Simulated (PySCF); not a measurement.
Isomers of CH9NOSi2, one GFN2-xTB conformer each. Single-point energies are computed at PBE0/pcSseg-1 (PySCF, gas phase, no added dispersion term), electronic only.

```
           SMILES  GFN2-xTB relative energy (kJ/mol)
CN([SiH3])[SiH2]O                               61.4
C[Si@H](N)O[SiH3]                                0.0
```

Conformers: `[CH3:1][N:2]([SiH3:3])[SiH2:4][OH:5]` with C1–N2–Si4–O5 -173°, N2–Si4–O5–H 47°; `[CH3:1][Si@H:2]([NH2:3])[O:4][SiH3:5]` with C1–Si2–N3–H 55° and -166°, C1–Si2–O4–Si5 76°.

Question: What does PBE0/pcSseg-1 give for the same structures?

Answer: 
```
           SMILES  PBE0/pcSseg-1 E (Eh)  PBE0/pcSseg-1 (kJ/mol)  GFN2-xTB (kJ/mol)  point group
C[Si@H](N)O[SiH3]            -752.11117                     0.0                0.0           C1
CN([SiH3])[SiH2]O            -752.06175                   129.7               61.4           C1
```

Both levels put the same isomer lowest. As drawn, the lower has an N–H bond and an Si–C bond, which the higher lacks; the higher has an O–H bond, which the lower lacks.

Question: Which frontier levels, dipoles and rotational constants go with these structures?

Answer: 
```
           SMILES  HOMO (eV, PBE0/pcSseg-1)  LUMO (eV)  dipole (D)     A, B, C (MHz)
C[Si@H](N)O[SiH3]                     -7.35       0.55        1.28  5139, 1728, 1469
CN([SiH3])[SiH2]O                     -6.99       0.58        1.53  4248, 2301, 1580
```

Run times: of two timed runs behind this (PBE0/pcSseg-1 NMR shielding; inputs of 14 atoms), the shorter took 14 s of wall time and the longer 20 s, on one thread of Arm Neoverse V1. The hosts were shared, so the times are rough.
